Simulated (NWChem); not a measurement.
```csv
,SMILES,formula,geometry optimised at
A,[OH][Cd][F],CdHOF,PBE0/def2-SVP
B,[F][Sn]([F])([Cl])[Cl],SnCl2F2,PBE-D3(BJ)/def2-SVP
C,[SiH2](NC)C,C2H9NSi,B3LYP/6-31G* (spherical d)
D,[Zr]([F])([F])=[NH],ZrNHF2,PBE0/def2-SVP
```

### Question
Rank by dipole moment, lowest first, as NWChem gives it at TPSSh/def2-SVP; def2 core potentials past Kr. Flexible species stand in one conformer each, which need not be the lowest.

### Answer
C (0.96 D), B (1.26 D), A (1.98 D), D (3.13 D)
